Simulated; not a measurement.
`F[SiH](Cl)I` + `BCS` → `BCS[SiH](F)Cl` + HI at 400 K and 1 bar (ligand exchange at the Si–I bond).

Computed with an electronic-structure code on PBE0-D4/def2-TZVP structures; ΔE is electronic, products minus reactants. CBS: MP2 limit from def2 TZ/QZ plus the TZ coupled-cluster correction, frozen cores. def2 core potentials past Kr. For I outer-core shells are correlated without core-valence functions, which leaves a few kJ/mol of doubt a bond. Each species was taken in one conformer, which may not be the lowest. Close contacts that the SMILES don't draw, and that count in the energies: S···B 2.11 Å in `BCS[SiH](F)Cl`.

```csv
species,CCSD(T)/CBS energy (Eh),H − E (kJ/mol),S (J/(mol·K))
`F[SiH](Cl)I`,-1146.84711,62.3,355.4
`BCS`,-463.59975,171.3,326.3
`BCS[SiH](F)Cl`,-1312.41493,208.3,412.9
HI,-298.03592,25.7,215.0
```

H − E and S are ideal-gas, rigid-rotor, harmonic terms from PBE0-D4/def2-TZVP, for one conformer and one mirror image of each species. 1 Eh = 2625.50 kJ/mol, R = 8.31446 J/(mol·K).

Task: By hand: ΔE, ΔH, ΔS and ΔG.

Result: ΔE = (-1312.41493) + (-298.03592) − (-1146.84711) − (-463.59975) = -0.00399 Eh = -10.5 kJ/mol. Δ(H − E) = 208.3 + 25.7 − 62.3 − 171.3 = 0.4, so ΔH = -10.1 kJ/mol. ΔS = 412.9 + 215.0 − 355.4 − 326.3 = -53.8 J/(mol·K). ΔG = -10.1 − 400 × (-53.8)/1000 = 11.4 kJ/mol.

Task: By hand: the equilibrium constant, and the temperature at which ΔG would vanish if ΔH and ΔS stayed fixed.

Result: log₁₀ K = −ΔG/(RT ln 10) = -1.5. ΔG = 0 at ΔH/ΔS = 188 K.

TΔS isn't small against ΔH here. A doubt of 5 kJ/mol in ΔE shifts log₁₀ K by 0.7 here. Other conformers and mirror images would add mixing entropy, several J/(mol·K) or more a flexible species. These are equilibria of isolated gas molecules and say nothing of rates. Largest T1 diagnostic: 0.012 (customary marks: 0.02 for closed shells, 0.045 for open ones).

Wall times of runs on species here (2 to 11 atoms): PBE0-D4/def2-TZVP relaxation (4 runs), 2 to 80 s each; PBE0-D4/def2-TZVP vibrational analysis (4 runs), 3.6 s to 4.2 min each. They ran on 2 to 4 threads of Arm Neoverse V1 (where recorded). Some hosts were shared with other jobs. The program was a development build.
